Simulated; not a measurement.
Results of a calculation; reference values are marked as such.
Species: Be3+. Configuration: 1s1. Level of theory: scalar-relativistic Kohn-Sham, PBEsol, spin-polarised, spherical densities, finite nucleus; open shells are filled with parallel spins first; Fermi nuclear charge, rms radius 2.519 fm (a radial shooting solver on a logarithmic mesh with Libxc functionals).

Radial electron density D(r) = 4 pi r^2 rho(r):

```
   r/bohr * D(r) (the largest magnitude, 2.14, reaches the edge; | marks zero)
  0.01986 | *
  0.02312 |  *
  0.02691 |   *
  0.03133 |    *
  0.03648 |      *
  0.04246 |       *
  0.04943 |          *
  0.05755 |             *
  0.06646 |                *
  0.07737 |                    *
  0.09007 |                         *
   0.1049 |                              *
   0.1221 |                                    *
   0.1421 |                                         *
   0.1654 |                                               *
   0.1926 |                                                   *
   0.2242 |                                                     *
    0.261 |                                                      *
   0.3039 |                                                    *
   0.3538 |                                               *
   0.4118 |                                        *
   0.4794 |                                *
   0.5582 |                       *
   0.6498 |               *
   0.7564 |        *
   0.8806 |    *
    1.025 | *
    1.193 |*
    1.389 *
```

D(r) has 1 maximum, at r = 0.251 bohr.

Run time: the run behind this took 0.05 s on one thread of Arm Neoverse N1. The host was shared, so the time is rough.
